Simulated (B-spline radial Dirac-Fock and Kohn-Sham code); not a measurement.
# Magnetic form factor of the 5d shell of Bk²⁰⁺

System: the Bk²⁰⁺ ion, configuration [Xe] 4f14 5d9.

The run's input, task.json:

```json
{"items": [{
  "Z": 97,
  "q": 20,
  "cfg": [[1, 0, 2], [2, 0, 2], [2, 1, 6], [3, 0, 2], [3, 1, 6], [3, 2, 10], [4, 0, 2], [4, 1, 6], [4, 2, 10], [4, 3, 14], [5, 0, 2], [5, 1, 6], [5, 2, 9]],
  "A": 247,
  "rrms": 5.8153,
  "do": ["scatter"],
  "s": [0.0, 0.08, 0.1, 0.13, 0.16, 0.2, 0.24, 0.3, 0.37, 0.46, 0.56, 0.7, 0.86, 1.07, 1.32, 1.63, 2.01, 2.48, 3.07, 3.79, 4.68, 5.78, 7.14],
  "pz": [0, 0.1, 0.14, 0.21, 0.3, 0.43, 0.62, 0.89, 1.3, 1.9, 2.7, 3.9, 5.5, 8.0, 12.0, 17.0, 24.0, 34.0, 50.0, 71.0, 100.0],
  "hv_scatter": [1000, 2000, 5000, 8047.8, 10000, 17479.3, 30000, 50000]
}]}
```

Launch: `python xray_run.py task.json out`

These are calculated numbers from a B-spline atomic structure program; the model is Dirac-Fock densities. ⟨j_K⟩ is the integral of the 5d radial density with the spherical Bessel function j_K(4πsr), s = sin θ/λ.

| s (Å⁻¹) | ⟨j0⟩ | ⟨j2⟩ | ⟨j4⟩ |
| --- | --- | --- | --- |
| 0 | 1.0000 | 0.0000 | 0.0000 |
| 0.08 | 0.9722 | 0.0111 | 0.0000 |
| 0.1 | 0.9568 | 0.0171 | 0.0001 |
| 0.13 | 0.9280 | 0.0284 | 0.0003 |
| 0.16 | 0.8927 | 0.0421 | 0.0006 |
| 0.2 | 0.8366 | 0.0633 | 0.0015 |
| 0.24 | 0.7722 | 0.0869 | 0.0030 |
| 0.3 | 0.6642 | 0.1246 | 0.0069 |
| 0.37 | 0.5298 | 0.1674 | 0.0145 |
| 0.46 | 0.3607 | 0.2122 | 0.0294 |
| 0.56 | 0.1986 | 0.2399 | 0.0521 |
| 0.7 | 0.0435 | 0.2336 | 0.0884 |
| 0.86 | -0.0296 | 0.1773 | 0.1219 |
| 1.07 | -0.0183 | 0.0806 | 0.1328 |
| 1.32 | 0.0323 | 0.0055 | 0.0988 |

Radial moments of the shell: ⟨r²⟩ = 0.5966, ⟨r⁴⟩ = 0.5023, ⟨r⁶⟩ = 0.5520 in powers of bohr.
